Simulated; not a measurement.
Values are calculated unless marked as measured or tabulated.
Ionisation ladder of astatine, from At to At21+. Each ion is in the ground configuration listed by NIST, and IE = E(next ion) - E(this ion). Code: a radial shooting solver on a logarithmic mesh with Libxc functionals. Model: scalar-relativistic Kohn-Sham, r2SCAN, spin-polarised, spherical densities, finite nucleus; open shells are filled with parallel spins first (spin-orbit coupling, left out, can overturn this in heavy ions); meta-GGA in the generalised Kohn-Sham scheme; Fermi nuclear charge, rms radius 5.5391 fm.

species,configuration,E (hartree),"IE, Delta-SCF (eV)",-e(HOMO) (eV),HOMO,<r> HOMO (bohr),"IE, NIST (eV)",kind,error (eV)
At,[Hg] 6p5,-22862.6686,10.008,6.511,6p down,2.63,9.318,exp.,+0.690
At+,[Hg] 6p4,-22862.3008,17.255,13.598,6p down,2.48,17.88,semi-emp.,-0.625
At2+,[Hg] 6p3,-22861.6667,28.954,24.522,6p up,2.34,26.58,semi-emp.,+2.374
At3+,[Hg] 6p2,-22860.6027,38.015,33.467,6p up,2.24,39.650,semi-emp.,-1.635
At4+,[Hg] 6p1,-22859.2056,47.097,42.608,6p up,2.16,50.390,semi-emp.,-3.293
At5+,[Hg],-22857.4748,74.289,68.982,6s,1.77,72,theory,+2.289
At6+,[Xe] 4f14 5d10 6s1,-22854.7448,87.523,82.063,6s up,1.73,85,theory,+2.423
At7+,[Xe] 4f14 5d10,-22851.5284,133.37,123.96,5d,1.08,130,theory,+3.3
At8+,[Xe] 4f14 5d9,-22846.6270,152.67,143.01,5d down,1.06,149,theory,+3.7
At9+,[Xe] 4f14 5d8,-22841.0165,172.45,162.56,5d down,1.04,169,theory,+3.4
At10+,[Xe] 4f14 5d7,-22834.6792,192.61,182.57,5d down,1.02,192,theory,+0.5
At11+,[Xe] 4f14 5d6,-22827.6008,212.95,202.89,5d down,1.00,212,theory,+1.0
At12+,[Xe] 4f14 5d5,-22819.7749,242.14,231.35,5d up,0.988,236,theory,+6.1
At13+,[Xe] 4f14 5d4,-22810.8763,264.23,253.25,5d up,0.973,263,theory,+1.2
At14+,[Xe] 4f14 5d3,-22801.1660,286.69,275.54,5d up,0.959,287,theory,-0.3
At15+,[Xe] 4f14 5d2,-22790.6302,309.46,298.19,5d up,0.945,311,theory,-1.5
At16+,[Xe] 4f14 5d1,-22779.2576,332.35,321.08,5d up,0.932,335,theory,-2.6
At17+,[Xe] 4f14,-22767.0439,450.60,437.98,5p,0.821,452,theory,-1.4
At18+,[Kr] 4d10 4f14 5s2 5p5,-22750.4848,476.26,463.80,5p down,0.813,481,theory,-4.7
At19+,[Kr] 4d10 4f14 5s2 5p4,-22732.9826,501.59,489.30,5p down,0.806,510,theory,-8.4
At20+,[Kr] 4d10 4f14 5s2 5p3,-22714.5494,537.32,524.20,5p up,0.798,540,theory,-2.7
At21+,[Kr] 4d10 4f14 5s2 5p2,-22694.8032,564.05,551.11,5p up,0.791,600,theory,-35.9

Reference values: NIST Atomic Spectra Database (exp. = measured, semi-emp. = semi-empirical, theory = theoretical value adopted there). Errors are taken from the NIST values before rounding. The ionisation energy per charge of the ion left behind rises most, in proportion, at At7+ ([Xe] 4f14 5d10), from 12.503 to 16.672 eV. Against the entries that are not theoretical the mean signed error is +0.4 % and the largest +8.9 %. Open shells are spherical and high-spin; term and fine-structure splittings are not resolved. Spin-orbit splitting is averaged out at the scalar-relativistic level.

Timing: 23 timed runs behind this took 0.21 to 0.26 s of wall time each (median 0.23 s), on one thread (processor not recorded).
